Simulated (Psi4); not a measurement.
C4H16Al2N2, singlet, at a GFN2-xTB geometry (such geometries of metal compounds can be far from the true shape). Base run: BLYP/STO-3G (Psi4).

Input for Psi4:
```
memory 2 GB

molecule mol {
0 1
  Al    1.419994   -0.022613   -0.000459
  Al   -1.419994    0.022614    0.001247
  N     0.021838    1.370920    0.008562
  H     0.031255    1.992690   -0.797275
  H     0.031991    1.977680    0.825875
  C     2.299819   -0.034306    1.783849
  H     2.934029   -0.915617    1.921278
  H     1.603138   -0.022114    2.628962
  H     2.961775    0.826718    1.919014
  C     2.272138   -0.038518   -1.797930
  H     2.903808   -0.920217   -1.944207
  H     2.931556    0.822237   -1.946470
  H     1.560884   -0.028274   -2.630797
  N    -0.021825   -1.370893    0.012124
  H    -0.032243   -1.994739   -0.792095
  H    -0.030962   -1.975544    0.831010
  C    -2.297601    0.038909    1.786610
  H    -2.959387   -0.821763    1.924817
  H    -2.931641    0.920573    1.922554
  H    -1.599871    0.028895    2.630885
  C    -2.274369    0.033886   -1.795199
  H    -2.933971   -0.827248   -1.940701
  H    -1.564151    0.021493   -2.628920
  H    -2.906223    0.915206   -1.942964
}

set basis sto-3g
set reference rks

energy('blyp')
print_variables()
```

The base run was repeated with changes; each row names its change, and settings that it needs were set with it.

```tsv
change	ΔE vs base (kcal/mol)	<S^2>	SCF cycles	dipole (D)	outcome
base	0.000	0.000	7	0.04	converged
charge = 1; multiplicity = 4	359.3	3.753	58	-	converged
charge = -1; multiplicity = 2	213.7	0.750	10	-	converged
charge = 2; multiplicity = 1	-	-	-	-	not converged
reference = unrestricted	0.000	0.000	7	0.04	converged
charge = 0; multiplicity = 3	223.4	2.001	16	0.06	converged
charge = 1; multiplicity = 2	-	-	-	-	not converged
charge = 0; multiplicity = 5	455.9	6.004	44	0.02	converged
```

Open shells are given as the SCF converged; they aren't shown to be the lowest states, and a large step between rows can be another state.

All states are at the same geometry, so the differences are vertical. Another spin state of an ion may lie lower. Anions depend strongly on diffuse functions, and one that lies above the neutral species isn't bound at this level. A row whose <S^2> is well above S(S+1) is a mixture of spin states.
